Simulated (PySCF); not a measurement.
Q: What does the GFN2-xTB structure of `F[C-](CCCC)C#N` look like in three dimensions? (Charge -1.)

A: 
```xyz
17
C6H9FN angstrom
C     -2.4473    0.5975   -0.4599
C     -1.3543   -0.4403   -0.2251
C     -0.0324    0.1953    0.1980
C      1.0692   -0.8478    0.4827
C      2.3896   -0.2659    0.9038
F      2.2636    0.3573    2.2096
C      3.1388    0.4437    0.0092
N      3.9248    0.8511   -0.7598
H     -3.3799    0.1244   -0.7692
H     -2.6344    1.1622    0.4519
H     -2.1427    1.2977   -1.2356
H     -1.1982   -1.0151   -1.1429
H     -1.6840   -1.1405    0.5487
H      0.3204    0.8674   -0.5893
H     -0.1865    0.7925    1.1010
H      0.7085   -1.5246    1.2693
H      1.2376   -1.4429   -0.4224
```

Orientation and origin are arbitrary. Atoms count from 1 in this order. Of the pairs four or more bonds apart, C7···H14 is among the closest relative to their van der Waals radii: 2.91 Å, 100 % of the sum of Bondi's values. The C–C distances run from 1.366 Å (C5–C7, drawn single) to 1.544 Å (C3–C4, drawn single), a spread of 0.178 Å. C5 (carbon bonded to 2 C and F) is pyramidal (angles 120.0°, 114.4° and 110.0°, sum 344.4°, 0.33 Å off the plane of its three neighbours).

Bonds between heavy atoms (Å): C1–C2 1.525, C2–C3 1.527, C3–C4 1.544, C4–C5 1.503, C5–F6 1.452, C5–C7 1.366, C7≡N8 1.173.

The geometry is computed with GFN2-xTB (gas phase).

Point group: C1 (no symmetry element, even within 0.4 Å). Stationary, but not proved a minimum. Torsions: C1–C2–C3–C4 178°, C2–C3–C4–C5 180°, C3–C4–C5–F6 67°.

One conformer stands for the species.

Cost: the TDDFT CAM-B3LYP/def2-SVPD run behind this (17 atoms in its input) took 41 s of wall time on one thread of Arm Neoverse V2, with a peak memory of 1.1 GiB. The host was shared with other jobs.
